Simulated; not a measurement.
Removal energies from the hassium ion Hs10+, [Hg] 5f14 6p4, by Delta-SCF beside the eigenvalue of the level emptied. All-electron calculation, non-relativistic Kohn-Sham, PBE, spin-polarised, spherical densities, point nucleus. Program: a radial shooting solver on a logarithmic mesh with Libxc functionals. Open shells are filled with parallel spins first.

removed from          final configuration  Delta-SCF (eV)  -eigenvalue (eV)
6p                          [Hg] 5f14 6p3          180.83            172.45
6s            [Xe] 4f14 5d10 5f14 6s1 6p4          206.42            197.55
5f                          [Hg] 5f13 6p4          215.80            202.95
5d             [Xe] 4f14 5d9 5f14 6s2 6p4          382.84            368.75

Cost: 5 timed runs behind this took 0.19 to 0.23 s of wall time each (median 0.2 s), on one thread (processor not recorded).
